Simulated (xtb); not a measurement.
xtb input (GFN2-xTB):

```bash
xtb mol.xyz --gfn 2 --ohess tight --chrg 0 --uhf 2
```
mol.xyz:
```
4

O     -1.96505373    -0.00310370    -0.24399164
B     -0.82398755     0.00291383    -0.08651027
B      0.76596221    -0.00595685     0.12090327
O      2.00227982     0.00086568     0.24660811
```

End of the output:

```
   ------------------------------------------------------------------------
    298.15    0.565744E-02    0.165017E-01    0.313746E-01   -0.148729E-01
   ------------------------------------------------------------------------

         :::::::::::::::::::::::::::::::::::::::::::::::::::::
         ::                  THERMODYNAMIC                  ::
         :::::::::::::::::::::::::::::::::::::::::::::::::::::
         :: total free energy         -10.523882730558 Eh   ::
         ::.................................................::
         :: total energy              -10.509009864348 Eh   ::
         :: zero point energy           0.010844255532 Eh   ::
         :: G(RRHO) w/o ZPVE           -0.025717121742 Eh   ::
         :: G(RRHO) contrib.           -0.014872866210 Eh   ::
         :::::::::::::::::::::::::::::::::::::::::::::::::::::

optimized geometry written to: xtbopt.xyz

           -------------------------------------------------
          | TOTAL ENERGY              -10.509009864348 Eh   |
          | TOTAL ENTHALPY            -10.492508171703 Eh   |
          | TOTAL FREE ENERGY         -10.523882730558 Eh   |
          | GRADIENT NORM               0.000162446397 Eh/α |
          | HOMO-LUMO GAP               1.460926838539 eV   |
           -------------------------------------------------

------------------------------------------------------------------------
------------------------------------------------------------------------
 total:
 SCF:
 ANC optimizer:
 analytical hessian:
```
